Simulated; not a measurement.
Reactions of `F[SiH2][AlH][NH][SiH3]`.

Computed with an electronic-structure code on PBE0-D4/def2-TZVP structures; ΔE is electronic, products minus reactants. CBS: MP2 limit from def2 TZ/QZ plus the TZ coupled-cluster correction, frozen cores. This one scheme is used for every species, atoms too. DFT in def2-TZVPP. Open shells (•) are unrestricted, without spin–orbit coupling. Spin–orbit coupling would lower the free atoms: a little for Al, F, Si. Elements past krypton have def2 core potentials. Bonds to Ge, Te are less sure, by a few kJ/mol each and by 10 to 20 or more in all where they break to atoms, as the def2 sets lack core-valence functions. Scalar relativity is left out up to krypton. Each species was taken in one conformer, which may not be the lowest.

```csv
reaction,PBE0-D4 (kJ/mol),CCSD(T)/CBS(def2) (kJ/mol)
`F[SiH2][AlH][NH][SiH3]` → Al• + F• + 7 H• + N• + 2 Si•,3747,3823
`F[SiH2][AlH][NH][SiH3]` + `CN[SiH2]F` → `CN([SiH2]F)[SiH2]F` + `[AlH2][NH][SiH3]`,-67,-82
`F[SiH2][AlH][NH][SiH3]` → `[F][AlH][NH][SiH3]` + `[SiH2]`,187,165
`F[SiH2][AlH][NH][SiH3]` + CH₄ → `[CH3][AlH][SiH2]F` + `N[SiH3]`,112,117
`F[SiH2][AlH][NH][SiH3]` + H₂O → `[OH][AlH][NH][SiH3]` + `F[SiH3]`,-127,-143
`F[SiH2][AlH][NH][SiH3]` → `[AlH2][NH][SiH3]` + `F[SiH]`,213,195
`F[SiH2][AlH][NH][SiH3]` + HCl → `[SiH3][NH][AlH][SiH2]Cl` + H–F,16,21
`F[SiH2][AlH][NH][SiH3]` + `N[SiH2][SiH3]` → `F[SiH2]N[SiH2][SiH3]` + `[AlH2][NH][SiH3]`,-77,-91
`F[SiH2][AlH][NH][SiH3]` + H₂Te → `F[SiH2][TeH]` + `[AlH2][NH][SiH3]`,-62,-70
`F[SiH2][AlH][NH][SiH3]` + GeH₄ → `F[SiH2][AlH][GeH3]` + `N[SiH3]`,71,81
```

Largest T1 diagnostic: 0.018, for Al•.

Wall times of runs on species here (2 to 13 atoms): PBE0-D4/def2-TZVPP single point (22 runs), 0.15 to 11 s each on 2 to 4 threads, plus one NVIDIA H100 GPU for one of the runs; PBE0-D4/def2-TZVP relaxation (22 runs), 0.65 s to 2.1 min each on 2 to 4 threads, plus one NVIDIA H100 GPU for one of the runs. They ran on various AMD EPYC, Arm Neoverse and Intel Xeon processors (where recorded). Some hosts and some GPUs were shared, and the program was a development build.
